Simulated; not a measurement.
Reactions of C₂H₉AlSi₂ (`CC[SiH]1[AlH][SiH2]1`).

Isolated molecules relaxed with PBE0-D4/def2-TZVP; ΔE leaves out vibrations. CCSD(T)/CBS adds triple-zeta CCSD(T) − MP2 to the extrapolated MP2 energy (def2 sets, frozen cores). This one scheme is used for every species. Functionals use def2-TZVPP. Triplets are unrestricted, without spin–orbit coupling. One conformer a species, not always the lowest. Close contacts that the SMILES don't draw, and that count in the energies: H···Al 1.93 Å in `F[SiH]1[AlH][SiH2]1`.

```csv
reaction,PBE-D4 (kcal/mol),r2SCAN-D4 (kcal/mol),HF/CBS(def2) (kcal/mol)
`CC[SiH]1[AlH][SiH2]1` + `NCBO` → `CB(O)CN` + `C[SiH]1[AlH][SiH2]1`,-9.4,-10.9,-11.2
`CC[SiH]1[AlH][SiH2]1` + `CF` → `FC[SiH]1[AlH][SiH2]1` + `CC`,2.1,2.2,2.2
`CC[SiH]1[AlH][SiH2]1` → `C[C@@H]1[AlH][Si@H]1[SiH3]`,10.1,8.9,5.7
`CC[SiH]1[AlH][SiH2]1` → `C[SiH]1[AlH][SiH2]1` + `[CH2]` (triplet),103.3,96.1,66.3
`CC[SiH]1[AlH][SiH2]1` + CH₄ → `C[SiH]1[AlH][SiH2]1` + `CC`,0.0,-0.2,-1.9
`CC[SiH]1[AlH][SiH2]1` + H–F → `FC[SiH]1[AlH][SiH2]1` + CH₄,11.5,11.0,8.7
`CC[SiH]1[AlH][SiH2]1` + H–F → `F[SiH]1[AlH][SiH2]1` + `CC`,-31.9,-34.8,-35.2
`CC[SiH]1[AlH][SiH2]1` + `NCOC[SiH3]` → `[SiH3]C[SiH]1[AlH][SiH2]1` + `CCOCN`,-11.3,-12.5,-12.5
```

(1) Give the CCSD(T)/CBS values in the same order. (Estimate.)

Largest T1 diagnostic: 0.016, for `F[SiH]1[AlH][SiH2]1`.

Results:

(1) Computed: -9.7, 3.2, 7.8, 102.0, 0.0, 14.9, -32.2, -12.2 kcal/mol.

Wall times of runs on species here (2 to 14 atoms): PBE-D4/def2-TZVPP single point (15 runs), 0.2 to 5 s each on 2 to 4 threads; CCSD(T)/def2-TZVPP single point (15 runs), 0.25 s to 15 min each on 2 to 4 threads, plus one NVIDIA H100 GPU for one of the runs. They ran on various AMD EPYC, Arm Neoverse and Intel Xeon processors (where recorded). Some hosts and some GPUs were shared, so the times are rough. The program was a development build.
